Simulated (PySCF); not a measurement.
B(H)2(Cl)(SH2) (BClH₄S), SMILES BCl.S (of its parts, which are bonded in the computed structure), neutral, multiplicity 1. Atoms are numbered in the order given.

```xyz
7

B      0.9419     0.1615     0.0000
H      1.5662     0.0364     1.0189
H      1.5662     0.0364    -1.0189
Cl    -0.2365     1.5552     0.0000
S     -0.1134    -1.5474     0.0000
H     -1.0039    -1.2800    -0.9735
H     -1.0039    -1.2800     0.9735
```

Geometry: PBE0-D3(BJ)/def2-TZVP.

Level of theory: TDDFT-LC-ωPBE/def2-SVPD run with PySCF.

Vertical excitations. Gas-phase values at a fixed geometry. State labels are in the subgroup Cs.

| state | symmetry | energy (eV) | λ (nm) | f | main pairs |
|---|---|---|---|---|---|
| S1 | A" | 7.08 | 175 | 0.000 | HOMO−1→LUMO+1 77 %, HOMO−4→LUMO+1 15 % |
| S2 | A" | 7.40 | 168 | 0.001 | HOMO→LUMO 57 %, HOMO→LUMO+2 36 % |
| S3 | A' | 7.41 | 167 | 0.004 | HOMO−1→LUMO 66 %, HOMO−1→LUMO+2 20 % |
| S4 | A' | 7.68 | 161 | 0.007 | HOMO→LUMO+1 88 % |
| S5 | A" | 7.82 | 158 | 0.002 | HOMO→LUMO+2 29 %, HOMO→LUMO 26 %, HOMO→LUMO+6 20 %, HOMO→LUMO+9 12 % |
| S6 | A" | 8.23 | 151 | 0.013 | HOMO→LUMO+5 58 %, HOMO→LUMO+6 13 %, HOMO→LUMO+9 12 % |
| S7 | A' | 8.26 | 150 | 0.281 | HOMO−1→LUMO+2 49 %, HOMO−1→LUMO 16 %, HOMO−1→LUMO+6 8 % |
| S8 | A' | 8.62 | 144 | 0.035 | HOMO−1→LUMO+5 57 %, HOMO−1→LUMO+6 13 % |
| S9 | A" | 8.86 | 140 | 0.055 | HOMO→LUMO+4 47 %, HOMO→LUMO+7 22 %, HOMO→LUMO+2 7 % |
| S10 | A' | 8.99 | 138 | 0.098 | HOMO→LUMO+3 64 %, HOMO→LUMO+8 11 % |
| T1 | A" | 6.62 | 187 | 0 | HOMO−1→LUMO+1 64 %, HOMO−4→LUMO+1 19 % |
| T2 | A' | 6.83 | 181 | 0 | HOMO−1→LUMO 33 %, HOMO−1→LUMO+2 33 %, HOMO−1→LUMO+5 7 %, HOMO−4→LUMO+2 5 % |
| T3 | A" | 7.21 | 172 | 0 | HOMO→LUMO+2 46 %, HOMO→LUMO 39 % |
| T4 | A' | 7.44 | 167 | 0 | HOMO→LUMO+1 81 % |
Triplets are in the Tamm–Dancoff approximation, which puts them higher than full response would, so one can lie above its singlet here.
